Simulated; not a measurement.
Program: an electronic-structure code.

Input:

```yaml
crystal:
  periodic: [false, false, false]
  atoms:
    - { symbol: B, position_ang: [-2.204875, 1.662936, 0.033521] }
    - { symbol: "N", position_ang: [-1.647752, 0.436485, -0.374124] }
    - { symbol: C, position_ang: [-0.436554, -0.14818, 0.141077] }
    - { symbol: O, position_ang: [0.589203, -0.063091, -0.916896] }
    - { symbol: C, position_ang: [1.823896, -0.636832, -0.621911] }
    - { symbol: C, position_ang: [2.211271, -1.222571, 0.52899] }
    - { symbol: H, position_ang: [-1.663285, 2.27545, 0.917716] }
    - { symbol: H, position_ang: [-3.213192, 2.047562, -0.497653] }
    - { symbol: H, position_ang: [-2.069042, -0.094192, -1.139718] }
    - { symbol: H, position_ang: [-0.568496, -1.215936, 0.403221] }
    - { symbol: H, position_ang: [-0.106797, 0.415776, 1.029459] }
    - { symbol: H, position_ang: [2.476298, -0.542593, -1.492857] }
    - { symbol: H, position_ang: [3.220767, -1.628603, 0.606735] }
    - { symbol: H, position_ang: [1.575657, -1.315411, 1.41124] }
magnetization:
  spin_polarized: true
basis:
  gaussian: { orbitals: "6-31G" }
hamiltonian:
  xc: pbe
  dispersion: d4
md:
  timestep: 0.5
  n_steps: 25
  ensemble: nve
  temperature: 100.0
  initial_velocities: maxwell_boltzmann
  seed: 244250
  masses: [{ species: B, mass: 0.0 }]
```

Launched with:

```bash
$ dft run input.yaml --threads 2 --pin off --max-ram 3072MiB --backend cpu --events-out ev --progress --plain --runs-dir out
```

Task: What happens when this is run?

Result: The program refused the input.

```
Error: invalid value for `md.masses[].mass`: must be finite and > 0; got 0 u
```

Timing: the PBE-D4/6-31G dynamics run behind this (14 atoms in its input) lasted 0.03 s of wall time on 2 threads of Arm Neoverse V1. The host was shared with other jobs. The program was a development build.
